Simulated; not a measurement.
Reaction (cleavage of the Si–Sn bond): `C[Si](C)(C)[Sn]([Cl])([Cl])[Cl]` + `BN[SiH2]C` → `BN([SiH2]C)[Si](C)(C)C` + `[Cl][SnH]([Cl])[Cl]`

Computed with an electronic-structure code on PBE0-D4/def2-TZVP structures; ΔE is electronic, products minus reactants. CBS: MP2 limit from def2 TZ/QZ plus the TZ coupled-cluster correction, frozen cores. This one scheme is used for every species. Functionals use def2-TZVPP. def2 core potentials past Kr. For Sn outer-core shells are correlated without core-valence functions, which leaves a few kJ/mol of doubt a bond. One conformer a species, not always the lowest.

```
                          species  B97M-V energy (Eh)
`C[Si](C)(C)[Sn]([Cl])([Cl])[Cl]`         -2004.01619
                      `BN[SiH2]C`          -412.06065
         `BN([SiH2]C)[Si](C)(C)C`          -820.75059
            `[Cl][SnH]([Cl])[Cl]`         -1595.32588
```

Task: Work out ΔE.

Result: ΔE = (-820.75059) + (-1595.32588) − (-2004.01619) − (-412.06065) = 0.00037 Eh = +1.0 kJ/mol. CCSD(T)/CBS gives +10.6 kJ/mol.

Largest T1 diagnostic among the species: 0.012.

Leaving LDA and LC-ωPBE aside and taking each functional with its dispersion term where it has one, the values, not all of them listed here, spread over 27.8 kJ/mol, from B97M-V to PBE-D4. LDA lies −18.2 kJ/mol from PBE without D4. At CCSD(T), def2-SVP lies −3.5 kJ/mol from the extrapolated value and def2-TZVPP −6.1 kJ/mol. From r2SCAN to r2SCAN0 (25 % exact exchange), in def2-TZVPP and without D4, ΔE moves by −3.8 kJ/mol.

Wall-clock times of runs on species here (5 to 24 atoms): LC-wPBE/def2-TZVPP single point (4 runs), 1.8 to 9.5 s each on 2 to 5 threads, plus one NVIDIA H100 GPU for 2 of the runs; PBE0-D4/def2-TZVP vibrational analysis (2 runs), 54 s to 3.8 min each on 2 to 4 threads. They ran on AMD EPYC 7R13 or Arm Neoverse V2 (where recorded). Some hosts and some GPUs were shared, so the times are rough. The program was a development build.
